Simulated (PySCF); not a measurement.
Bonding in Cu(py)(CN)

Species: Cu(py)(CN), C6H5CuN2 (singlet state).
Cartesian coordinates in Å at the PBE0-D3(BJ)/def2-SVP level; atoms count from 1:
```xyz
14
C6H5CuN2 angstrom
Cu     0.031   -0.008   -2.414
N      0.002    0.001   -0.486
C      0.847    0.779    0.206
C      0.860    0.812    1.595
C     -0.037    0.008    2.294
C     -0.914   -0.800    1.574
C     -0.862   -0.774    0.187
H      1.535    1.395   -0.379
H      1.566    1.462    2.115
H     -0.053    0.011    3.386
H     -1.635   -1.447    2.077
H     -1.533   -1.393   -0.415
C      0.069   -0.033   -4.267
N      0.106   -0.059   -5.431
```

Bond orders from the PBE0/pcSseg-1 (pcSseg-2 on Cu) density (PySCF). Isolated species at its PBE0-D3(BJ)/def2-SVP geometry, gas phase.

(1) Set the Mayer orders of the bonds beside their lengths.

Answers

(1) 
```tsv
bond	length (Å)	Mayer order
Cu1–N2	1.928	0.245
Cu1–C13	1.853	0.896
N2–C3	1.342	1.305
N2–C7	1.342	1.304
C3–C4	1.389	1.420
C3–H8	1.093	0.960
C4–C5	1.393	1.415
C4–H9	1.091	0.959
C5–C6	1.393	1.415
C5–H10	1.092	0.968
C6–C7	1.389	1.420
C6–H11	1.091	0.959
C7–H12	1.093	0.960
C13–N14	1.165	2.998
```

Bonds between the same two heavy elements. C–N: lowest N2–C7 and N2–C3 (1.304, 1.342 Å), highest C13–N14 (2.998, 1.165 Å). C–C: all 4 within 0.02 of one another (1.415 to 1.420). Bonds named together lie within 0.004.

Problem. Sum the orders of all bonds at each heavy atom with more than one neighbour.

Solution. Cu1 1.141, N2 2.854, C3 3.685, C4 3.794, C5 3.798, C6 3.794, C7 3.684, C13 3.894. Orders between atoms that aren't bonded are not in these sums.

The Mayer order sums products of elements of PS (density times overlap matrix) between the two atoms' basis functions, so it depends on the basis set.

The PBE0/pcSseg-1 Cu:pcSseg-2 NMR shielding run behind this (14 atoms in its input) took 2.8 min on one thread of Intel Xeon at 2.5 GHz, with a peak memory of 1.3 GiB. The host was shared, so the time is rough.
